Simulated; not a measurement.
Reactions of Cl$_{3}$HSn, SMILES `[Cl][SnH]([Cl])[Cl]`.

Isolated molecules relaxed with PBE0-D4/def2-TZVP; ΔE leaves out vibrations. CCSD(T)/CBS adds triple-zeta CCSD(T) − MP2 to the extrapolated MP2 energy (def2 sets, frozen cores). This one scheme is used for every species. Double bonds are as drawn, so ΔE can hold a change between cis and trans. Functionals use def2-TZVPP. B3LYP here is the variant with VWN-RPA as its local correlation; programs differ in this. No spin–orbit coupling; open shells (•) take unrestricted orbitals. def2 core potentials past Kr. For Br, Ga, Ge, Hf, Se, Sn outer-core shells are correlated without core-valence functions, which leaves a few kJ/mol of doubt a bond. Scalar relativity is left out up to krypton. One conformer a species, not always the lowest. Close contacts that the SMILES don't draw, and that count in the energies: H···Hf 2.70 Å in `C[S][Hf]([F])([F])[F]`.

```json
{"reaction": "`[Cl][SnH]([Cl])[Cl]` + `N=C([SiH3])[SiH2]N` → `[SiH3][Sn]([Cl])([Cl])[Cl]` + `N=C[SiH2]N`", "MP2/CBS(def2) (kcal/mol)": "-14.2", "PBE0-D4 (kcal/mol)": "-14.2", "B3LYP-D4 (kcal/mol)": "-14.0"}
{"reaction": "`[Cl][SnH]([Cl])[Cl]` + `C#C[SiH2]C[SiH3]` → `[SiH3][SnH]([Cl])[Cl]` + `C#C[SiH2]CCl`", "MP2/CBS(def2) (kcal/mol)": "32.5", "PBE0-D4 (kcal/mol)": "29.4", "B3LYP-D4 (kcal/mol)": "29.5"}
{"reaction": "`[Cl][SnH]([Cl])[Cl]` + `[SH][GeH3]` → `[SH][SnH]([Cl])[Cl]` + `[Cl][GeH3]`", "MP2/CBS(def2) (kcal/mol)": "-1.0", "PBE0-D4 (kcal/mol)": "-0.8", "B3LYP-D4 (kcal/mol)": "-1.0"}
{"reaction": "`[Cl][SnH]([Cl])[Cl]` + `N[SiH2]C[SeH]` → `[Cl][SnH]([Cl])[SeH]` + `N[SiH2]CCl`", "MP2/CBS(def2) (kcal/mol)": "8.1", "PBE0-D4 (kcal/mol)": "7.3", "B3LYP-D4 (kcal/mol)": "7.3"}
{"reaction": "`[Cl][SnH]([Cl])[Cl]` + `F[SiH2]C1CO1` → `[F][Sn]([Cl])([Cl])[Cl]` + `[SiH3]C1CO1`", "MP2/CBS(def2) (kcal/mol)": "23.0", "PBE0-D4 (kcal/mol)": "22.0", "B3LYP-D4 (kcal/mol)": "22.0"}
{"reaction": "`[Cl][SnH]([Cl])[Cl]` + `[SiH3][Ga]([Cl])[Cl]` → `[SiH3][SnH]([Cl])[Cl]` + `[Cl][Ga]([Cl])[Cl]`", "MP2/CBS(def2) (kcal/mol)": "-6.5", "PBE0-D4 (kcal/mol)": "-6.0", "B3LYP-D4 (kcal/mol)": "-5.4"}
{"reaction": "`[Cl][SnH]([Cl])[Cl]` + `F[C](F)F`• → `[Cl][Sn]([Cl])[Cl]`• + `FC(F)F`", "MP2/CBS(def2) (kcal/mol)": "-39.4", "PBE0-D4 (kcal/mol)": "-39.1", "B3LYP-D4 (kcal/mol)": "-41.5"}
{"reaction": "`[Cl][SnH]([Cl])[Cl]` + `C[S][Hf]([F])([F])[F]` → `C[S][SnH]([Cl])[Cl]` + `[F][Hf]([F])([F])[Cl]`", "MP2/CBS(def2) (kcal/mol)": "-14.2", "PBE0-D4 (kcal/mol)": "-13.7", "B3LYP-D4 (kcal/mol)": "-14.3"}
{"reaction": "`[Cl][SnH]([Cl])[Cl]` + `CB(O)Br` → `[OH][SnH]([Cl])[Cl]` + `CB(Cl)Br`", "MP2/CBS(def2) (kcal/mol)": "26.2", "PBE0-D4 (kcal/mol)": "27.9", "B3LYP-D4 (kcal/mol)": "28.2"}
{"reaction": "`[Cl][SnH]([Cl])[Cl]` + `C/C=C/Br` → `[Cl][SnH]([Cl])[Br]` + `C/C=C/Cl`", "MP2/CBS(def2) (kcal/mol)": "-2.4", "PBE0-D4 (kcal/mol)": "-2.8", "B3LYP-D4 (kcal/mol)": "-2.4"}
```

(1) Give the CCSD(T)/CBS values in the same order. (An estimate is asked.)

Largest T1 diagnostic: 0.016, for `[F][Hf]([F])([F])[Cl]`.

Answers

(1) The calculation gave: -13.5, 31.2, -0.7, 7.8, 22.4, -5.7, -38.5, -13.6, 26.9, -2.4 kcal/mol.

Wall-clock times of runs on species here (4 to 13 atoms): PBE0-D4/def2-TZVPP single point (30 runs), 0.65 to 12 s each on 2 to 4 threads; B3LYP-D4/def2-TZVPP single point (30 runs), 0.85 to 14 s each on 2 to 4 threads; PBE0-D4/def2-TZVP relaxation (30 runs), 3.8 to 92 s each on 2 to 4 threads, plus one NVIDIA H100 GPU for 5 of the runs; PBE0-D4/def2-TZVP vibrational analysis (21 runs), 11 s to 3.1 min each on 2 to 4 threads, plus one NVIDIA H100 GPU for 3 of the runs; CCSD(T)/def2-TZVPP single point (30 runs), 3.7 s to 4.2 min each on 2 to 4 threads, plus one NVIDIA H100 GPU for 8 of the runs. They ran on various AMD EPYC, Arm Neoverse and Intel Xeon processors (where recorded). Some hosts and some GPUs were shared, and the program was a development build.
